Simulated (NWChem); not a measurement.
|  | SMILES | formula | geometry optimised at |
|---|---|---|---|
| A | C#CC1CC1 | C5H6 | PBE0/def2-SVP |
| B | O=C[SiH](F)F | CH2F2OSi | PBE-D3(BJ)/def2-SVP |
| C | [NH2][Al]([NH2])[NH2] | AlN3H6 | PBE0/def2-SVP |
| D | [SiH3]S | SiH4S | PBE0-D3(BJ)/def2-TZVP |

### Question
Rank by vertical ionisation energy (ΔSCF), lowest first, as NWChem gives it at PBE0/6-31G*. Flexible species stand in one conformer each, which need not be the lowest.

### Answer
C (8.47 eV), A (9.10 eV), D (9.84 eV), B (10.14 eV)
